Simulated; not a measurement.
Ga4+, configuration [Ar] 3d9 (the NIST ground configuration).

Calculated with a radial shooting solver on a logarithmic mesh with Libxc functionals: Dirac Kohn-Sham, PBE, spin-unpolarised, spherical densities, finite nucleus; open shells fill j = l - 1/2 first; Fermi nuclear charge, rms radius 3.9973 fm.

Energy parts (hartree):
| part | energy |
|---|---|
| total | -1939.53341 |
| kinetic | 1978.20082 |
| electron-nucleus | -4622.29058 |
| Hartree | 778.49405 |
| exchange-correlation | -73.93770 |

Orbitals (lengths in bohr, moments of r in powers of bohr; r(90%) holds 90 % of the orbital's charge):
orbital  occ.  eigenvalue (hartree)  r(90%)      <r>     <r^2>
1s1/2       2             -378.0237  0.0868  0.04860  0.003178
2s1/2       2             -48.56017   0.337   0.2176   0.05590
2p1/2       2             -43.23761   0.308   0.1883   0.04355
2p3/2       4             -42.22127   0.313   0.1918   0.04506
3s1/2       2              -7.57013   0.967   0.6469    0.4824
3p1/2       2              -5.84253    1.02   0.6635    0.5174
3p3/2       4              -5.70637    1.03   0.6736    0.5330
3d3/2       4              -2.79272    1.24   0.7416    0.6906
3d5/2       5              -2.77403    1.25   0.7458    0.6984
4s1/2       0              -1.87140    2.62    1.807     3.676
4p1/2       0              -1.48408    2.96    2.027     4.644
4p3/2       0              -1.46847    2.98    2.047     4.736

The highest occupied level is 3d5/2 at -75.485 eV. The density falls to 0.001 e/bohr^3 at r = 2.38 bohr. Summed over all electrons, <r^2> = 10.77 bohr^2, which gives a Langevin (diamagnetic) susceptibility term of -8.53 x 10^-6 cm^3/mol.

The run behind this needed 0.11 s (wall time) on one thread (processor not recorded).
